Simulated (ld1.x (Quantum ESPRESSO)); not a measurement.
**Ac (Z = 89): excitation energies, all-electron against PAW**

| Quantity | Value |
| --- | --- |
| Element | actinium |
| Generator | ld1.x (Quantum ESPRESSO) 7.5 |
| Type | PAW |
| Functional | PBE |
| Relativity | scalar-relativistic |
| Frozen core | [Xe] 4f14 5d10 |
| Valence charge | 11 |
| Reference configuration | 5f0 6s2 6p6 6d1 7s1 7p0 (charge +1) |
| Partial waves | 6s (bound): rcut 2.35, rcutus 2.50 bohr; 7s (bound): rcut 2.35, rcutus 2.50 bohr; 6p (bound): rcut 3.80, rcutus 4.05 bohr; 7p (bound, empty): rcut 3.80, rcutus 4.05 bohr; 6d (bound): rcut 3.10, rcutus 3.75 bohr; 6d channel at 4.65 Ry: rcut 3.10, rcutus 3.75 bohr; 5f (bound, empty): rcut 1.10, rcutus 1.50 bohr; 5f channel at 4.55 Ry: rcut 1.10, rcutus 1.50 bohr |
| Local potential | all-electron potential smoothed inside 2.50 bohr (lloc = -1) |
| Core correction | Bessel-smoothed model core inside 1.55 bohr |
| Augmentation charge | BESSEL, radius 1.20 bohr |

Energies are relative to the spin-unpolarised reference configuration 5f0 6s2 6p6 6d1 7s1 7p0; without spin polarisation the order of configurations can differ from experiment. Not all tests gave a result: test run stopped at test 4 of 7 (negative rho). The frozen-core shift is the all-electron ΔE with the core orbitals held at their reference shape minus the fully relaxed ΔE.

Its overlap operator is not positive definite in a basis up to 400 Ry (lowest eigenvalue s -435.27), so the file is unfit for use: the generalised eigenproblem breaks down once the basis is large enough, and its test numbers describe a broken file.

```json
{"valence configuration": "5f0 6s2 6p6 6d1 7s2 7p0", "charge": "0", "ΔE all-electron (eV)": "-6.259", "error AE − PS (meV)": "+0.2", "frozen-core shift (meV)": "-1.5"}
{"valence configuration": "5f0 6s2 6p6 6d1 7s0 7p0", "charge": "+2", "ΔE all-electron (eV)": "11.250", "error AE − PS (meV)": "-2.6", "frozen-core shift (meV)": "+2.8"}
{"valence configuration": "5f0 6s2 6p6 6d0 7s0 7p0", "charge": "+3", "ΔE all-electron (eV)": "28.331", "error AE − PS (meV)": "-7.2", "frozen-core shift (meV)": "+3.9"}
```

A variational frozen-core shift is positive and of second order in the change. This column holds negative values, so the frozen-core run of ld1.x carries numerical noise or an error of first order here, and the column gives no more than the rough size of the effect.

The ghost test of this file was not conclusive.

Run time: the run behind this took 3.1 s on one thread (processor not recorded).
